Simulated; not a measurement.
Species: U3+. Configuration: [Rn] 5f3.

All-electron calculation, scalar-relativistic Kohn-Sham, exchange-only r2SCAN, spin-unpolarised, spherical densities, finite nucleus; meta-GGA in the generalised Kohn-Sham scheme; Fermi nuclear charge, rms radius 5.8571 fm. Program: a radial shooting solver on a logarithmic mesh with Libxc functionals.

Energy parts (eV):
total: -760766.94
kinetic: 893674.60
electron-nucleus: -1922932.96
Hartree: 281164.33
exchange: -12672.91

Orbitals (lengths in bohr, moments of r in powers of bohr; <r^-3> diverges for s and p1/2):
| orbital | occ. | eigenvalue (eV) | <r^2> | <r^-3> | <r> |
|---|---|---|---|---|---|
| 1s | 2 | -116074.2 | 0.0002620 | - | 0.01366 |
| 2s | 2 | -21759.31 | 0.003912 | - | 0.05732 |
| 2p | 6 | -18090.54 | 0.003497 | 47520 | 0.05340 |
| 3s | 2 | -5525.501 | 0.02502 | - | 0.1478 |
| 3p | 6 | -4502.983 | 0.02684 | 11550 | 0.1520 |
| 3d | 10 | -3610.860 | 0.02238 | 1280 | 0.1384 |
| 4s | 2 | -1433.337 | 0.1156 | - | 0.3202 |
| 4p | 6 | -1097.887 | 0.1347 | 3035 | 0.3445 |
| 4d | 10 | -757.4829 | 0.1473 | 306.9 | 0.3578 |
| 4f | 14 | -397.2358 | 0.1474 | 68.33 | 0.3548 |
| 5s | 2 | -336.1616 | 0.5008 | - | 0.6697 |
| 5p | 6 | -232.8658 | 0.6348 | 706.8 | 0.7523 |
| 5d | 10 | -122.2596 | 0.8876 | 58.65 | 0.8837 |
| 5f | 3 | -23.7210 | 2.445 | 5.737 | 1.417 |
| 6s | 2 | -70.2451 | 2.444 | - | 1.480 |
| 6p | 6 | -45.0496 | 3.567 | 117.4 | 1.786 |
| 6d | 0 | -20.5568 | 7.442 | 6.258 | 2.558 |
| 7s | 0 | -19.7693 | 12.84 | - | 3.398 |

The highest occupied level is 5f at -23.721 eV. For comparison, the ionisation energy in NIST's Atomic Spectra Database is 37 eV (measured). In exact Kohn-Sham theory the highest level is minus the ionisation energy, but local and semilocal functionals leave it too shallow, through self-interaction and a potential that decays too fast; potentials with the right tail come closer.

Beside tabulated values, note that spin-unpolarised runs miss the spin-polarisation part of the exchange energy of open shells, and scalar-relativistic runs lack spin-orbit coupling.

Cost: the calculation behind this took 0.21 s of wall time on one thread (processor not recorded).
